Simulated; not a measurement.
Reactions of `FCCCF`.

Calculated with an electronic-structure code (gas phase, PBE0-D4/def2-TZVP geometries, no zero-point term in ΔE). CCSD(T)/CBS is the MP2 limit (def2-TZVPP, def2-QZVPP) plus CCSD(T) − MP2 in def2-TZVPP, frozen cores. This one scheme is used for every species. Functionals use def2-TZVPP. Triplets are unrestricted, without spin–orbit coupling. For Ge outer-core shells are correlated without core-valence functions, which leaves a few kJ/mol of doubt a bond. Scalar relativity is left out up to krypton. One conformer a species, not always the lowest.

| reaction | r2SCAN-D4 (kcal/mol) |
| --- | --- |
| `FCCCF` + `[NH2][GeH2][OH]` → `[OH][GeH2][NH]CF` + `CCF` | -2.9 |
| `FCCCF` + `C=C(O)S` → `C=C(O)SCF` + `CCF` | -0.9 |
| `FCCCF` → `FCCF` + `[CH2]` (triplet) | 100.9 |
| `FCCCF` + CH₃OH → `COCCF` + `CF` | 11.5 |
| `FCCCF` + `NBO` → `NBOCCF` + `CF` | 14.3 |
| `FCCCF` → `CCF` + `[CH]F` | 93.9 |
| `FCCCF` + H₂ → `CCCF` + H–F | -21.3 |

Give the CCSD(T)/CBS values in the same order. (An estimate is asked.)

The calculation gave: -1.6, 0.8, 106.7, 12.4, 14.8, 89.4, -24.5 kcal/mol.

Largest T1 diagnostic: 0.018, for `[CH]F`.

Wall-clock times of runs on species here (2 to 13 atoms): PBE0-D4/def2-TZVPP single point (17 runs), 0.05 to 3.7 s each; PBE0-D4/def2-TZVP vibrational analysis (15 runs), 0.15 s to 3.1 min each. They ran on 2 to 4 threads of various AMD EPYC, Arm Neoverse and Intel Xeon processors (where recorded). Some hosts were shared, and the program was a development build.
